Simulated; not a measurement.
A nudged elastic band was laid between two geometries of C3H8GeO (13 atoms, charge 0, multiplicity 1).

Theory: RKS revPBE-D4/def2-mTZVP.

```json
{
  "movable images": "7",
  "climbing image": "yes",
  "spring": "5.0 eV/Å²",
  "optimiser": "quadratic models (default)",
  "start path": "through a guess of the saddle point",
  "force threshold": "0.05 eV/Å",
  "iteration limit": "60",
  "end points": "relaxed"
}
```

First end point:

```xyz
13
Properties=species:S:1:pos:R:3
C -1.809 0.988 0.579
C -0.387 0.755 0.137
O 0.596 0.583 1.186
C 0.290 -0.550 0.317
Ge 1.758 -1.142 -0.869
H -2.506 0.811 -0.255
H -2.073 0.314 1.407
H -1.945 2.026 0.920
H -0.037 1.396 -0.685
H -0.294 -1.336 0.818
H 1.217 -2.151 -1.920
H 2.338 0.103 -1.586
H 2.870 -1.831 -0.036
```

Last end point:

```xyz
13
Properties=species:S:1:pos:R:3
C -1.716 1.127 0.611
C -0.284 0.703 0.403
O 0.285 -0.167 1.411
C 0.084 -0.689 0.061
Ge 1.735 -1.122 -0.939
H -2.142 1.518 -0.326
H -2.327 0.278 0.949
H -1.779 1.923 1.370
H 0.401 1.500 0.080
H -0.743 -1.410 -0.007
H 2.419 -2.369 -0.320
H 1.396 -1.420 -2.426
H 2.693 0.094 -0.853
```

(1) What changes between the two ends?

(2) Give the energies along the band, and the barrier.

(3) What is the geometry of the highest image?

(4) What are the harmonic wavenumbers there?

Answers

(1) No bond is made or broken. The dihedral C2–C4–Ge5–H12 goes from 19 to -102°. The two ends are copies of one structure, up to a mirror image or an exchange of like atoms.

(2) The run converged. The highest image is number 4 of 0 to 8, 0.049 eV above the ends, which have the same energy within 2 meV. A vibrational analysis at the climbing image gives one clearly imaginary mode, 102i cm⁻¹: a first-order saddle point.

```tsv
image	path coordinate (Å)	energy (eV)	dihedral C2–C4–Ge5–H12 (°)
0	0.00	0.000	19
1	0.53	0.007	5
2	1.06	0.024	-10
3	1.60	0.042	-25
4	2.13	0.049	-40
5	2.68	0.041	-56
6	3.23	0.023	-71
7	3.78	0.006	-87
8	4.32	0.000	-102
```

(3) 
```xyz
13
Properties=species:S:1:pos:R:3:forces:R:3
C -1.775 1.078 0.542 0.04 0.00 0.03
C -0.323 0.737 0.319 -0.04 0.01 -0.04
O 0.366 0.089 1.411 0.01 -0.02 0.00
C 0.153 -0.659 0.174 0.01 0.02 0.02
Ge 1.775 -1.126 -0.876 -0.03 0.01 0.01
H -2.278 1.288 -0.415 0.00 0.00 -0.01
H -2.298 0.250 1.041 0.00 -0.01 -0.01
H -1.866 1.975 1.176 -0.01 -0.01 -0.01
H 0.271 1.523 -0.169 0.01 0.00 0.01
H -0.607 -1.447 0.274 -0.01 0.00 0.00
H 1.736 -2.627 -1.271 0.00 0.00 0.00
H 1.836 -0.273 -2.174 0.01 0.00 0.01
H 3.031 -0.842 -0.017 0.01 0.01 0.00
```

(4) 102i, 151, 187, 210, 284, 422, 499, 550, 670, 749, 798, 850, 854, 859, 939, 988, 1031, 1128, 1138, 1241, 1280, 1375, 1412, 1459, 1472, 2060, 2075, 2097, 2965, 2994, 3002, 3025, 3049 cm⁻¹.

The run took 5.8 min on 2 threads of Arm Neoverse V2, with other jobs on the host, peak memory 0.28 GiB.
